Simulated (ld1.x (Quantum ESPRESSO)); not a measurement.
# Which change was made? (Ac, TM)

```
Element                 : actinium
Generator               : ld1.x (Quantum ESPRESSO) 7.5
Type                    : norm-conserving Troullier–Martins (Kleinman–Bylander form)
Functional              : PBE
Relativity              : scalar-relativistic
Frozen core             : [Xe] 4f14 5d10
Valence charge          : 11
Reference configuration : 5f0 6s2 6p6 6d1 7s1.5 7p0.5
Partial waves           : 6s (bound): rc 1.55 bohr; 6p (bound): rc 2.75 bohr; 6d (bound): rc 4.20 bohr; 5f (bound, empty): rc 1.90 bohr
Local potential         : all-electron potential smoothed inside 1.80 bohr (lloc = -2)
Core correction         : none
```

Occupied shells without a wave of their own: 7p, 7s. They enter only through the test configuration that unscreens the potential.

Cutoffs, loose and tight: the cutoffs (Ry, on a coarse ladder) from which the occupation-weighted sum of valence levels, in a spherical-Bessel basis at the reference potential, stays within 10 and 1 mRy of its value at 400 Ry. They do not see the model core or the augmentation charge, which bear on the density cutoff. Test errors are all-electron minus pseudo excitation energies from the reference, over the configurations 5f0 6s2 6p6 6d1 7s2 7p0; 5f0 6s2 6p6 6d1 7s1 7p0; 5f0 6s2 6p6 6d1 7s0 7p0; 5f0 6s2 6p6 6d2 7s0 7p0; 5f1 6s2 6p6 6d0 7s2 7p0; 5f0 6s2 6p6 6d1 7s1 7p1; 5f0 6s2 6p6 6d1 7s1.5 7p0; variants that change the core or the reference have their own tests. The largest error is taken over the tests solved by every variant that gives reliable tests at all, those not shown here included: 5f0 6s2 6p6 6d1 7s0 7p0; 5f0 6s2 6p6 6d1 7s2 7p0; 5f0 6s2 6p6 6d2 7s0 7p0.

The base gives: outcome: generated; cutoff, loose: 45 Ry; cutoff, tight: 80 Ry; bound ghosts: none; largest test error (meV): -325.

After one change the result is: outcome: generated, misses its reference levels by 0.39 eV; cutoff, loose: 100 Ry; cutoff, tight: 230 Ry; bound ghosts: s; largest test error (meV): +831. Which change was it?
A. all radii scaled by about 0.96 (s 1.48, p 2.62, d 4.02, f 1.82 bohr); local potential all-electron potential smoothed inside 1.72 bohr (lloc = -2)
B. all radii scaled by about 0.81 (s 1.26, p 2.24, d 3.42, f 1.54 bohr); local potential all-electron potential smoothed inside 1.46 bohr (lloc = -2)
C. all radii scaled by about 1.24 (s 1.92, p 3.40, d 5.20, f 2.36 bohr); local potential all-electron potential smoothed inside 2.24 bohr (lloc = -2)

B. The others give: all radii scaled by about 0.96 (s 1.48, p 2.62, d 4.02, f 1.82 bohr); local potential all-electron potential smoothed inside 1.72 bohr (lloc = -2) → outcome: failed: run_pseudo: Errors in PS-KS equation | all radii scaled by about 1.24 (s 1.92, p 3.40, d 5.20, f 2.36 bohr); local potential all-electron potential smoothed inside 2.24 bohr (lloc = -2) → outcome: generated, misses its reference levels by 0.27 eV; cutoff, loose: 40 Ry; cutoff, tight: 70 Ry; bound ghosts: s; largest test error (meV): +565.

Run times: 4 timed runs behind this (1 unconverged or failed) lasted 2 to 9 s of wall time each, on one thread (processor not recorded).
